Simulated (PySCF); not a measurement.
The aim was a calculation of CClF₂, doublet, at a GFN2-xTB geometry with DF-MP2/def2-SVP (PySCF).

Input for PySCF:
```python
from pyscf import gto, scf, mp

mol = gto.Mole()
mol.atom = '''
    F    -1.16369623   -0.98401620   -0.03710791
    C    -0.39262091    0.04552235    0.30919881
    F    -0.95807346    1.18192406   -0.09489239
    Cl    1.26186192   -0.12084146   -0.03924648
'''
mol.basis = 'def2-svp'
mol.spin = 1
mol.verbose = 3
mol.build()

mf = scf.UHF(mol)
mf = mf.density_fit(auxbasis='def2-universal-jkfit')
mf.kernel()

pt = mf.MP2(frozen=8)
pt.kernel()
print('E(MP2) = %.10f' % pt.e_tot)
```

What the program printed (banner, timings and long lists left out):

```
converged SCF energy = -695.843290394489  <S^2> = 0.75710207  2S+1 = 2.0070895
E(DFUMP2) = -696.467906741977  E_corr = -0.624616347487964
E(SCS-DFUMP2) = -696.441475661022  E_corr = -0.598185266533045
E(MP2) = -696.4679067420
```

Task: Find the mistake and give the fix.

Result: frozen was passed through mf.MP2(...) on a density-fitted mean field. The run ends without an error, but with the wrong result: -696.46791 Eh against -696.45252 Eh for the correct input (-9.65 kcal/mol). Signs: MP2 correlation energy -0.6246 Eh in place of -0.6092 Eh. Mend: mp.MP2(mf, frozen=8).
```diff
-pt = mf.MP2(frozen=8)
+pt = mp.MP2(mf, frozen=8)
 pt.kernel()
```
